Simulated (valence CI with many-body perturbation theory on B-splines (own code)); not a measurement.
**E1 line list for Lv CXII**

Level of theory: relativistic CI+MBPT: three valence electrons over a frozen Dirac-Fock core [He], radial functions for each j: 11 s, 11 p, 10 d, 8 f, 5 g, 2 h, with the one-electron correlation potential Σ1 (screened to all orders), the two-electron term Σ2, the three-electron term Σ3, Breit, model QED; selected single and double excitations, second order for the rest, scaled by the run's own slope (own B-spline code, finite nucleus).

No measured spectrum was set against this ion. As an estimate, large intervals hold to a few tenths of a per cent, small ones and those within an open d or f shell to about a per cent. The start configuration was taken from a lighter ion of the sequence.

Lines 101 to 150 of 600 in falling wavelength, among levels below 440040 × 10³ cm⁻¹, chosen from the strongest by gf and those to the six lowest levels. Wavelengths and rates use the calculated energies. Electric multipoles are in the length gauge, E1 and E2 with the static RPA response of the core. Weak lines are less certain than strong ones. Lines between different terms over intervals too small for the method are left out, as are lines whose strength nearly cancels. Where a level lies close to another of its J and parity, the split of strength between their lines is uncertain. The highest levels of a list are the least certain.

Levels are named by their leading jj configuration (3d3/2^4 stands for four electrons in 3d with j = 3/2), which in mixed levels can hold well under half, so a name can repeat and another be missing. Letters in brackets count levels of one name in rising energy.

| λ vac (nm) | Upper | Lower | A (s⁻¹) | log gf | Branch % |
| --- | --- | --- | --- | --- | --- |
| 0.7149 | (2p1/2^2 6s) J=1/2 | (2p1/2^2 5p3/2) J=3/2 | 8.68e+13 | 0.12 | 13.0 |
| 0.7148 | (2s 2p1/2 6s) J=3/2 | (2s 2p1/2 5p3/2) J=3/2 [b] | 1.99e+13 | -0.21 | 2.9 |
| 0.7146 | (2s 2p1/2 6p1/2) J=1/2 [b] | (2s 2p1/2 5d3/2) J=1/2 | 2.61e+13 | -0.40 | 3.5 |
| 0.7145 | (2s 2p1/2 6s) J=3/2 | (2s 2p1/2 5p3/2) J=5/2 | 6.71e+13 | 0.31 | 9.6 |
| 0.7140 | (2s 2p1/2 6p1/2) J=1/2 [b] | (2s 2p1/2 5d3/2) J=3/2 [b] | 3.31e+13 | -0.30 | 4.5 |
| 0.7140 | (2s 2p1/2 6s) J=1/2 [a] | (2s 2p1/2 5p3/2) J=3/2 [a] | 8.95e+13 | 0.14 | 13.1 |
| 0.7136 | (2s^2 6s) J=1/2 | (2s^2 5p3/2) J=3/2 | 8.99e+13 | 0.14 | 12.6 |
| 0.7130 | (2s 2p1/2 6s) J=1/2 [b] | (2s 2p1/2 5p3/2) J=1/2 | 3.95e+13 | -0.22 | 5.9 |
| 0.7127 | (2s 2p1/2 6s) J=1/2 [b] | (2s 2p1/2 5p3/2) J=3/2 [b] | 4.99e+13 | -0.12 | 7.4 |
| 0.7127 | (2s^2 4d3/2) J=3/2 | (2s^2 4p1/2) J=1/2 | 5.13e+13 | 0.19 | 0.9 |
| 0.7125 | (2p1/2^2 4d3/2) J=3/2 | (2p1/2^2 4p1/2) J=1/2 | 5.17e+13 | 0.20 | 3.4 |
| 0.7118 | (2p1/2^2 4p3/2) J=3/2 | (2p1/2^2 4s) J=1/2 | 5.61e+13 | 0.23 | 5.5 |
| 0.7106 | (2s 2p1/2 4d3/2) J=3/2 [a] | (2s 2p1/2 4p1/2) J=1/2 [a] | 4.97e+13 | 0.18 | 1.8 |
| 0.7106 | (2s 2p1/2 4d3/2) J=5/2 | (2s 2p1/2 4p1/2) J=3/2 | 5.19e+13 | 0.37 | 3.7 |
| 0.7096 | (2s 2p1/2 4p3/2) J=3/2 [a] | (2s 2p1/2 4s) J=1/2 [a] | 5.50e+13 | 0.22 | 9.6 |
| 0.7087 | (2s^2 4p3/2) J=3/2 | (2s^2 4s) J=1/2 | 5.77e+13 | 0.24 | 18.7 |
| 0.7086 | (2s 2p1/2 4p3/2) J=5/2 | (2s 2p1/2 4s) J=3/2 | 5.77e+13 | 0.42 | 20.5 |
| 0.7077 | (2s 2p1/2 4p3/2) J=3/2 [b] | (2s 2p1/2 4s) J=3/2 | 2.57e+13 | -0.11 | 2.7 |
| 0.7075 | (2s 2p1/2 4d3/2) J=3/2 [b] | (2s 2p1/2 4p1/2) J=3/2 | 2.33e+13 | -0.16 | 0.4 |
| 0.6089 | (2s 2p1/2 6p3/2) J=3/2 [b] | (2s 2p1/2 5d5/2) J=5/2 [b] | 2.02e+13 | -0.35 | 4.9 |
| 0.6088 | (2s 2p1/2 6p3/2) J=1/2 | (2s 2p1/2 5d5/2) J=3/2 | 2.30e+13 | -0.59 | 4.2 |
| 0.6088 | (2s^2 6p3/2) J=3/2 | (2s^2 5d5/2) J=5/2 | 2.39e+13 | -0.28 | 11.8 |
| 0.6088 | (2s 2p1/2 6p3/2) J=3/2 [a] | (2s 2p1/2 5d5/2) J=5/2 [a] | 2.39e+13 | -0.27 | 7.8 |
| 0.6085 | (2s 2p1/2 6p3/2) J=5/2 | (2s 2p1/2 5d5/2) J=7/2 | 2.12e+13 | -0.15 | 11.7 |
| 0.6080 | (2s^2 6d3/2) J=3/2 | (2s^2 5f5/2) J=5/2 | 1.15e+13 | -0.59 | 0.7 |
| 0.6080 | (2s 2p1/2 6d3/2) J=3/2 [a] | (2s 2p1/2 5f5/2) J=5/2 [a] | 1.15e+13 | -0.59 | 1.1 |
| 0.6080 | (2s 2p1/2 6d3/2) J=5/2 | (2s 2p1/2 5f5/2) J=7/2 | 1.03e+13 | -0.47 | 1.9 |
| 0.6016 | (2s^2 6d5/2) J=5/2 | (2s^2 5f7/2) J=7/2 | 8.25e+12 | -0.57 | 0.6 |
| 0.6013 | (2s 2p1/2 6d5/2) J=5/2 [a] | (2s 2p1/2 5f7/2) J=7/2 [a] | 8.20e+12 | -0.57 | 0.6 |
| 0.6013 | (2s 2p1/2 6d5/2) J=5/2 [b] | (2s 2p1/2 5f7/2) J=7/2 [b] | 7.52e+12 | -0.61 | 0.5 |
| 0.6013 | (2s 2p1/2 6d5/2) J=7/2 | (2s 2p1/2 5f7/2) J=9/2 | 7.71e+12 | -0.48 | 0.5 |
| 0.5926 | (2s^2 6h9/2) J=9/2 | (2s^2 5g9/2) J=9/2 | 5.63e+12 | -0.53 | 2.1 |
| 0.5876 | (2s^2 6h11/2) J=11/2 | (2s^2 5g9/2) J=9/2 | 2.58e+14 | 1.21 | 97.5 |
| 0.5869 | (2s^2 6g7/2) J=7/2 | (2s^2 5f7/2) J=7/2 | 6.26e+12 | -0.59 | 1.5 |
| 0.5796 | (2s^2 6h9/2) J=9/2 | (2s^2 5g7/2) J=7/2 | 2.58e+14 | 1.11 | 95.4 |
| 0.5794 | (2s^2 6g9/2) J=9/2 | (2s^2 5f7/2) J=7/2 | 1.74e+14 | 0.94 | 42.7 |
| 0.5773 | (2s 2p3/2 3d5/2) J=7/2 [b] | (2s^2 5d5/2) J=5/2 | 7.71e+12 | -0.51 | 0.2 |
| 0.5651 | (2s^2 6g7/2) J=7/2 | (2s^2 5f5/2) J=5/2 | 1.71e+14 | 0.82 | 40.3 |
| 0.5625 | (2s^2 6f7/2) J=7/2 | (2s^2 5d5/2) J=5/2 | 1.04e+14 | 0.59 | 7.5 |
| 0.5542 | (2s 2p1/2 6d3/2) J=5/2 | (2s 2p1/2 5p3/2) J=5/2 | 1.13e+13 | -0.51 | 2.1 |
| 0.5541 | (2s 2p1/2 6d3/2) J=3/2 [a] | (2s 2p1/2 5p3/2) J=3/2 [a] | 1.30e+13 | -0.62 | 1.2 |
| 0.5533 | (2s^2 6d3/2) J=3/2 | (2s^2 5p3/2) J=3/2 | 1.31e+13 | -0.62 | 0.8 |
| 0.5348 | (2p1/2 2p3/2 3d5/2) J=7/2 [b] | (2s 2p1/2 5d3/2) J=5/2 | 9.54e+12 | -0.48 | 0.1 |
| 0.5322 | (2s 2p1/2 6f5/2) J=5/2 | (2s 2p1/2 5d3/2) J=3/2 [a] | 6.15e+13 | 0.20 | 1.5 |
| 0.5319 | (2s^2 6f5/2) J=5/2 | (2s^2 5d3/2) J=3/2 | 9.68e+13 | 0.39 | 6.9 |
| 0.5314 | (2p1/2 2p3/2 3d5/2) J=5/2 [a] | (2s 2p1/2 5d3/2) J=3/2 [a] | 3.57e+13 | -0.04 | 0.6 |
| 0.5295 | (2s 2p1/2 6d5/2) J=7/2 | (2s 2p1/2 5p3/2) J=5/2 | 6.10e+13 | 0.31 | 4.3 |
| 0.5295 | (2s 2p1/2 6d5/2) J=5/2 [b] | (2s 2p1/2 5p3/2) J=3/2 [b] | 5.15e+13 | 0.11 | 3.6 |
| 0.5294 | (2s 2p1/2 6d5/2) J=5/2 [a] | (2s 2p1/2 5p3/2) J=3/2 [a] | 6.11e+13 | 0.19 | 4.3 |
| 0.5293 | (2s 2p1/2 6d5/2) J=5/2 [b] | (2s 2p1/2 5p3/2) J=5/2 | 9.50e+12 | -0.62 | 0.7 |

(1) How does gf follow from A for the line at 0.5773 nm?

Answers

(1) gf = 1.4992 × (2J+1)_upper × A / σ², with σ = 17321477 cm⁻¹ and 2J+1 = 8: gf = 0.308.

The calculation behind this took 2.7 min (wall time) on one thread of Intel Xeon Platinum 8259CL (Skylake/Cascade Lake). The host was shared, so the time is rough.
